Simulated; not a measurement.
Values are calculated unless marked as measured or tabulated.
The californium ion Cf+, configuration [Rn] 5f9 7s2 (not the ground configuration).

Code: a radial shooting solver on a logarithmic mesh with Libxc functionals. Model: Dirac Kohn-Sham, PBE, spin-unpolarised, spherical densities, finite nucleus; open shells fill j = l - 1/2 first; Fermi nuclear charge, rms radius 5.84 fm (estimated from 0.836 A^(1/3) + 0.57 fm).

Energy parts (hartree):
total: -33075.3267
kinetic: 41982.1778
electron-nucleus: -86704.0383
Hartree: 12185.3090
exchange-correlation: -538.7752

Orbitals (lengths in bohr, moments of r in powers of bohr; r(90%) holds 90 % of the orbital's charge):
| orbital | occ. | eigenvalue (hartree) | r(90%) |
|---|---|---|---|
| 1s1/2 | 2 | -4965.532 | 0.0231 |
| 2s1/2 | 2 | -950.7389 | 0.0814 |
| 2p1/2 | 2 | -920.1179 | 0.0700 |
| 2p3/2 | 4 | -726.6055 | 0.0848 |
| 3s1/2 | 2 | -245.0935 | 0.198 |
| 3p1/2 | 2 | -230.8118 | 0.190 |
| 3p3/2 | 4 | -185.4900 | 0.217 |
| 3d3/2 | 4 | -162.8811 | 0.193 |
| 3d5/2 | 6 | -154.0388 | 0.201 |
| 4s1/2 | 2 | -65.00062 | 0.414 |
| 4p1/2 | 2 | -58.37642 | 0.414 |
| 4p3/2 | 4 | -46.18776 | 0.467 |
| 4d3/2 | 4 | -35.67605 | 0.471 |
| 4d5/2 | 6 | -33.48813 | 0.486 |
| 4f5/2 | 6 | -19.64098 | 0.482 |
| 4f7/2 | 8 | -19.04137 | 0.489 |
| 5s1/2 | 2 | -15.14297 | 0.832 |
| 5p1/2 | 2 | -12.43803 | 0.865 |
| 5p3/2 | 4 | -9.34059 | 0.979 |
| 5d3/2 | 4 | -5.36703 | 1.10 |
| 5d5/2 | 6 | -4.90558 | 1.14 |
| 6s1/2 | 2 | -2.47405 | 1.84 |
| 6p1/2 | 2 | -1.66460 | 2.07 |
| 6p3/2 | 4 | -1.16491 | 2.45 |
| 5f5/2 | 6 | -0.61571 | 1.80 |
| 5f7/2 | 3 | -0.55279 | 1.86 |
| 7s1/2 | 2 | -0.39522 | 4.89 |

The highest occupied level is 7s1/2 at -10.754 eV. The electron density at the nucleus is 1.028e+07 e/bohr^3. The density falls to 0.001 e/bohr^3 at r = 4.74 bohr. Summed over all electrons, <r^2> = 76.02 bohr^2, which gives a Langevin (diamagnetic) susceptibility term of -60.2 x 10^-6 cm^3/mol.

Timing: the calculation behind this needed 0.2 s on one thread (processor not recorded).
